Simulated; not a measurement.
`[F][SnH3]` + `OCS` → `SC[O][SnH3]` + H–F  (ligand exchange at the Sn–F bond)

Isolated molecules relaxed with PBE0-D4/def2-TZVP; ΔE leaves out vibrations. CCSD(T)/CBS adds triple-zeta CCSD(T) − MP2 to the extrapolated MP2 energy (def2 sets, frozen cores). This one scheme is used for every species. Functionals use def2-TZVPP. B3LYP here is the variant with VWN-RPA as its local correlation; programs differ in this. def2 core potentials past Kr. For Sn outer-core shells are correlated without core-valence functions, which leaves a few kJ/mol of doubt a bond. Each species was taken in one conformer, which may not be the lowest.

```tsv
level	ΔE (kJ/mol)	difference from CCSD(T)/CBS
B3LYP-D4	20.4	8.8
ωB97M-V	22.0	10.4
B2PLYP	24.1	12.5
PBE	24.6	13.0
r2SCAN	22.4	10.8
MP2/def2-TZVPP	6.5	-5.1
SCS-MP2/def2-TZVPP	14.6	3.0
HF/def2-QZVPP	42.9	31.3
MP2/CBS(def2)	5.9	-5.7
CCSD/CBS(def2)	16.6	5.0
CCSD(T)/CBS	11.6	0
```

Largest T1 diagnostic among the species: 0.014.

In def2-TZVPP, CCSD(T) changes the Hartree–Fock value by −28.5 kJ/mol (the triples alone add −5.0 kJ/mol) and MP2 changes it by −34.1 kJ/mol. The D4 term adds −13.0 kJ/mol with B3LYP and −7.1 kJ/mol with PBE0; it sums over pairs of atoms, weighted by their polarisabilities, and B3LYP, whose exchange is more repulsive, gets the larger term.

CCSD(T)/CBS has its own doubt, a few kJ/mol and more with outer-core shells, so smaller differences from it don't rank the levels.

Wall times of runs on species here (2 to 10 atoms): CCSD(T)/def2-QZVPP single point, 0.75 s on 2 threads; B97M-V/def2-TZVPP single point (3 runs), 0.45 to 3.3 s each on 2 threads; MP2/def2-QZVPP single point (3 runs), 3.6 to 19 s each on 2 to 4 threads; PBE0-D4/def2-TZVP vibrational analysis (3 runs), 1.2 to 35 s each on 2 threads. They ran on Arm Neoverse V1 or Intel Xeon Platinum 8488C (where recorded). Some hosts were shared with other jobs. The program was a development build.
